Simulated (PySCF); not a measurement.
H$_{2}$BO$_{2}$, charge +1, singlet, at a GFN2-xTB geometry (a state made from the parent by changing its charge); B3LYP/def2-SVP, IEF-PCM(2-propanol) (PySCF).

Here is a job for PySCF.
```python
from pyscf import gto, scf, dft, solvent

mol = gto.M(
    atom='''
O     1.147163    0.089377   -0.415317
B    -0.000000    0.000000    0.000000
O    -1.147163   -0.089377    0.415317
H     2.036317    0.176724   -0.753931
H    -2.036317   -0.176724    0.753931
''',
    basis='def2-svp',
    charge=1,
    spin=0,
    verbose=4,
)

mf = dft.RKS(mol)
mf.xc = 'b3lyp'
mf = mf.PCM()
mf.with_solvent.method = 'IEF-PCM'
mf.with_solvent.eps = 19.264
mf.kernel()
```

It wrote (shortened):

```
PySCF version 2.14.0

[INPUT] verbose = 4
[INPUT] num. atoms = 5
[INPUT] num. electrons = 22
[INPUT] charge = 1
[INPUT] spin (= nelec alpha-beta = 2S) = 0
[INPUT] symmetry False subgroup None
[INPUT] Mole.unit = angstrom
[INPUT] Symbol           X                Y                Z      unit          X                Y                Z       unit  Magmom
[INPUT]  1 O      1.147163000000   0.089377000000  -0.415317000000 AA    2.167823890234   0.168898051835  -0.784835384876 Bohr   0.0
[INPUT]  2 B      0.000000000000   0.000000000000   0.000000000000 AA    0.000000000000   0.000000000000   0.000000000000 Bohr   0.0
[INPUT]  3 O     -1.147163000000  -0.089377000000   0.415317000000 AA   -2.167823890234  -0.168898051835   0.784835384876 Bohr   0.0
[INPUT]  4 H      2.036317000000   0.176724000000  -0.753931000000 AA    3.848081432796   0.333959959638  -1.424723106819 Bohr   0.0
[INPUT]  5 H     -2.036317000000  -0.176724000000   0.753931000000 AA   -3.848081432796  -0.333959959638   1.424723106819 Bohr   0.0

nuclear repulsion = 62.3501797359923
number of shells = 24
number of NR pGTOs = 86
number of NR cGTOs = 52
basis = def2-svp
ecp = {}

******** <class 'pyscf.solvent._attach_solvent.PCMRKS'> ********
method = PCMRKS
initial guess = minao
damping factor = 0
level_shift factor = 0
DIIS = <class 'pyscf.scf.diis.CDIIS'>
diis_start_cycle = 1
diis_space = 8
diis_damp = 0
SCF conv_tol = 1e-09
SCF conv_tol_grad = None
SCF max_cycles = 50
direct_scf = True
direct_scf_tol = 1e-13
XC library pyscf.dft.libxc version 7.1.2
    S. Lehtola, C. Steigemann, M. J. T. Oliveira, and M. A. L. Marques,  SoftwareX 7, 1–5 (2018)
XC functionals = b3lyp
    P. J. Stephens, F. J. Devlin, C. F. Chabalowski, and M. J. Frisch,  J. Phys. Chem. 98, 11623 (1994)
radial grids:
    Treutler-Ahlrichs [JCP 102, 346 (1995); DOI:10.1063/1.469408] (M4) radial grids

becke partition: Becke, JCP 88, 2547 (1988); DOI:10.1063/1.454033
pruning grids: <function nwchem_prune>
grids dens level: 3
symmetrized grids: False
atomic radii adjust function: <function treutler_atomic_radii_adjust>
small_rho_cutoff = 0
******** <class 'pyscf.solvent.pcm.PCM'> (In testing) ********

WARN: PCM is an experimental feature. It is still in testing.
Features and APIs may be changed in the future.

lebedev_order = 29 (302 grids per sphere)
eps = 19.264
frozen = False
Set gradient conv threshold to 3.16228e-05
Initial guess from minao.
tot grids = 61832
PCM E_diel = -0.000217569713201092
Solvent Energy = -0.000217569713201092
init E= -176.940252811455
  HOMO = -0.474279418331971  LUMO = -0.046118808029215  gap/eV = 11.65084
PCM E_diel = -0.102555898307133
Solvent Energy = -0.102555898307133
cycle= 1 E= -176.153468767108  delta_E= 0.787  |g|= 0.763  |ddm|= 2.56
  HOMO = -0.328531883461621  LUMO = -0.00483948067784912  gap/eV = 8.80812
PCM E_diel = -0.106884543518447
Solvent Energy = -0.106884543518447
cycle= 2 E= -176.035306341129  delta_E= 0.118  |g|= 1.11  |ddm|= 1.02
  HOMO = -0.446793854020632  LUMO = -0.0260418287735886  gap/eV = 11.44925
PCM E_diel = -0.102512130455295
Solvent Energy = -0.102512130455295
cycle= 3 E= -176.253180094792  delta_E= -0.218  |g|= 0.051  |ddm|= 0.632
  HOMO = -0.44618698960519  LUMO = -0.0272912699111005  gap/eV = 11.39873
PCM E_diel = -0.10302260275073
Solvent Energy = -0.10302260275073
cycle= 4 E= -176.253709259354  delta_E= -0.000529  |g|= 0.0105  |ddm|= 0.0484
  HOMO = -0.443988995804479  LUMO = -0.0258730483898821  gap/eV = 11.37751
PCM E_diel = -0.102925379668388
Solvent Energy = -0.102925379668388
cycle= 5 E= -176.253734041197  delta_E= -2.48e-05  |g|= 0.000617  |ddm|= 0.0143
  HOMO = -0.44410335226308  LUMO = -0.0259408675023396  gap/eV = 11.37878
PCM E_diel = -0.102929659924919
Solvent Energy = -0.102929659924919
cycle= 6 E= -176.253734121184  delta_E= -8e-08  |g|= 0.000151  |ddm|= 0.000714
  HOMO = -0.444104354364276  LUMO = -0.0259350405608121  gap/eV = 11.37897
PCM E_diel = -0.102928582030021
Solvent Energy = -0.102928582030021
cycle= 7 E= -176.253734125782  delta_E= -4.6e-09  |g|= 8.16e-06  |ddm|= 0.000162
  HOMO = -0.4441051417476  LUMO = -0.0259351379915893  gap/eV = 11.37899
PCM E_diel = -0.102928579875023
Solvent Energy = -0.102928579875023
cycle= 8 E= -176.253734125792  delta_E= -1.09e-11  |g|= 7.06e-07  |ddm|= 6.61e-06
  HOMO = -0.444105128500657  LUMO = -0.0259351228811768  gap/eV = 11.37899
PCM E_diel = -0.102928578037072
Solvent Energy = -0.102928578037072
Extra cycle  E= -176.253734125792  delta_E= 9.66e-13  |g|= 2.76e-07  |ddm|= 6.3e-07
converged SCF energy = -176.253734125792
```
